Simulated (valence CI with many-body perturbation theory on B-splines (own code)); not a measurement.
## Sg⁵⁶⁺: magnetic and hyperfine properties of the levels

Computed by configuration interaction combined with many-body perturbation theory (CI+MBPT): four valence electrons over a frozen Dirac-Fock core [Kr] 4d10, a basis of 7 s, 7 p, 7 d, 7 f, 4 g, 2 h functions for each j, with the one-electron correlation potential Σ1, the two-electron term Σ2, the three-electron term Σ3, Breit, model QED; selected CI, second order for the rest, scaled by the run's own slope (own B-spline code, finite nucleus).

The last digits are not significant, and no measured levels were compared; by estimate large intervals hold to a few tenths of a per cent, small ones and those within an open d or f shell to about a per cent. The list stops below the first excitations out of the core. The start configuration was taken from a lighter ion of the sequence.

A/g_I is the dipole constant over the nuclear g factor μ/I (μ in nuclear magnetons, uniformly magnetised nucleus), B/Q the quadrupole constant per barn. Both hold the static response of the core; the bare values leave it out. Large factors of s and p1/2 electrons are usually good to 5 to 10 %; those of open d and f shells near neutrality can be off by tens of per cent, and small factors of p3/2, d and f electrons come from cancelling terms and can be off by a factor of two or in sign, in half-filled shells by more. B is blank for J = 1/2, where it vanishes, and for nearly pure S terms. Energies count from the lowest level. Levels with J = 0 are left out.

Levels are named by their leading jj configuration (3d3/2^4 stands for four electrons in 3d with j = 3/2), which in mixed levels can hold well under half, so a name can repeat and another be missing. Letters in brackets count levels of one name in rising energy.

```csv
Level,E (eV),g,A/g_I (MHz),A/g_I bare,B/Q (MHz/b),B/Q bare
(4f5/2^4) J=4,0.000,0.787,23700,23100,-18700,-17000
(4f5/2^4) J=2,6.773,0.850,22800,22700,15600,14200
(4f5/2^3 4f7/2) J=5 [a],27.870,0.945,18100,18200,-13100,-11900
(4f5/2^3 4f7/2) J=4 [a],31.717,0.943,19000,19300,-17100,-15400
(4f5/2^3 4f7/2) J=1 [a],33.447,0.272,44600,41900,3570,3190
(4f5/2^3 4f7/2) J=6 [a],34.082,0.961,18000,18300,-123,-237
(4f5/2^3 4f7/2) J=7,34.985,0.976,17700,18100,13000,11500
(4f5/2^3 4f7/2) J=3 [a],35.308,0.940,19300,19500,-16500,-14900
(4f5/2^3 4f7/2) J=8,35.587,0.988,17400,17900,26400,23400
(4f5/2^3 4f7/2) J=2 [a],35.792,0.781,24700,24100,-7530,-6660
(4f5/2^3 4f7/2) J=3 [b],36.721,1.068,13700,14500,19100,17200
(4f5/2^3 4f7/2) J=2 [b],38.433,1.279,6880,8760,-7580,-7180
(4f5/2^3 4f7/2) J=5 [b],41.021,1.039,15200,15900,3980,3160
(4f5/2^3 4f7/2) J=4 [b],45.126,1.101,12900,13900,24500,21800
(4f5/2^3 4f7/2) J=1 [b],48.321,1.491,-3710,-1320,6470,5760
(4f5/2^3 4f7/2) J=4 [c],51.539,1.068,14300,15100,7000,6160
(4f5/2^3 4f7/2) J=6 [b],51.805,1.038,15500,16300,27000,24000
(4f5/2^3 4f7/2) J=5 [c],55.383,1.088,14100,15200,41900,37800
(4f5/2^3 4f7/2) J=3 [c],55.559,1.125,11800,12900,3950,3380
(4f5/2^3 4f7/2) J=2 [c],55.669,1.230,7240,8660,19200,17300
(4f5/2^2 4f7/2^2) J=6 [a],59.445,1.016,15200,15600,-6990,-6400
(4f5/2^2 4f7/2^2) J=7 [a],62.951,1.043,14800,15500,2580,2120
(4f5/2^2 4f7/2^2) J=8 [a],64.430,1.054,14700,15400,13300,11600
(4f5/2^2 4f7/2^2) J=4 [a],65.316,0.994,17100,17600,-16700,-14900
(4f5/2^2 4f7/2^2) J=5 [a],65.605,1.075,13100,13800,-6230,-5840
(4f5/2^2 4f7/2^2) J=2 [a],66.435,0.977,17300,17600,3110,2650
(4f5/2^2 4f7/2^2) J=3 [a],66.914,0.959,17800,18000,-12700,-11400
(4f5/2^2 4f7/2^2) J=1 [a],68.254,1.004,16900,17400,-2230,-2080
(4f5/2^2 4f7/2^2) J=2 [b],68.611,1.318,3700,5460,1990,1780
(4f5/2^2 4f7/2^2) J=9,68.782,1.029,15400,16000,38000,34100
(4f5/2^2 4f7/2^2) J=8 [b],69.460,1.008,16100,16600,20200,18300
(4f5/2^2 4f7/2^2) J=4 [b],69.964,1.199,8330,9580,4350,3550
(4f5/2^2 4f7/2^2) J=5 [b],71.200,1.030,15900,16600,-5300,-4760
(4f5/2^2 4f7/2^2) J=6 [b],71.247,1.025,15600,16200,282,224
(4f5/2^2 4f7/2^2) J=2 [c],71.420,0.722,27900,27300,1480,1570
(4f5/2^2 4f7/2^2) J=4 [c],72.045,1.076,12300,12800,16600,15000
(4f5/2^2 4f7/2^2) J=3 [b],72.609,1.146,10100,11000,10300,9270
(4f5/2^2 4f7/2^2) J=7 [b],72.680,1.032,15700,16400,12100,10900
```

Timing: the calculation behind this took 2.2 min of wall time on one thread of Intel Xeon at 2.3 GHz. The host was shared with other jobs, which can slow a run.
